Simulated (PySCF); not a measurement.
C3H8F3GeN.
Geometry (GFN2-xTB, Å), atoms numbered from 1 in this order:
```xyz
16
C3H8F3GeN angstrom
C      0.383    1.728    0.160
N      0.624    0.352   -0.230
Ge     1.416   -0.783    0.978
C     -0.355   -0.197   -1.118
C     -1.569   -0.774   -0.398
F     -2.235    0.123    0.340
F     -2.457   -1.313   -1.245
F     -1.198   -1.756    0.450
H     -0.533    1.864    0.743
H      0.325    2.359   -0.730
H      1.227    2.057    0.766
H      2.691   -0.080    1.323
H      0.643   -1.050    2.236
H      1.660   -2.041    0.215
H     -0.712    0.556   -1.827
H      0.082   -1.035   -1.673
```

Vertical excitations from PySCF (density fitting, frozen core in the response, grid level 2 and gas phase unless stated; continuum runs use non-equilibrium linear response for the excitations) on a GFN2-xTB geometry. Reference run:

| settings | S1, eV (f) | S2, eV (f) | S3, eV (f) | S4, eV (f) | S5, eV (f) | S6, eV (f) | T1, eV (Tamm–Dancoff) | mean α (au) |
| --- | --- | --- | --- | --- | --- | --- | --- | --- |
| PBE0/def2-SVPD, full TDDFT, 6 singlets | 5.74 (0.004) | 6.13 (0.037) | 6.89 (0.002) | 6.98 (0.006) | 7.19 (0.020) | 7.31 (0.007) | 5.49 | 76.5 |

Problem. What do these settings give: B97-D/cc-pVDZ, full TDDFT, 1 singlet?

Solution. 
```tsv
settings	S1, eV (f)	S2, eV (f)	S3, eV (f)	S4, eV (f)	S5, eV (f)	S6, eV (f)	T1, eV (Tamm–Dancoff)	mean α (au)
B97-D/cc-pVDZ, full TDDFT, 1 singlet	5.37 (0.005)	–	–	–	–	–	–	67.4
```

S1 moves by -0.37 eV; functional and basis change together, so the shift can't be laid on one. States are counted by energy in each run and needn't keep their character from row to row.

Problem. Which orbital pairs make up S1 in each run, and how does it sit against the orbital gap?

Solution. 
```json
{"settings": "PBE0/def2-SVPD, full TDDFT, 6 singlets", "S1 configurations (weight)": "H→L 0.82, H→L+1 0.16", "S1 (eV)": "5.74", "orbital gap (eV)": "7.01", "S1 − gap (eV)": "-1.27"}
{"settings": "B97-D/cc-pVDZ, full TDDFT, 1 singlet", "S1 configurations (weight)": "H→L 0.98", "S1 (eV)": "5.37", "orbital gap (eV)": "5.28", "S1 − gap (eV)": "+0.09"}
```

 Relativistic effects, spin–orbit coupling among them, are left out although an element past zinc is present.

One conformer stands for the species.

Wall-clock times with 16 atoms in the input: TDDFT B97-D/cc-pVDZ, 53 s; TDDFT PBE0/def2-SVPD, 1.7 min. They ran on one thread of Arm Neoverse N1. This isn't a like-for-like benchmark. The hosts were shared, so the times are rough.
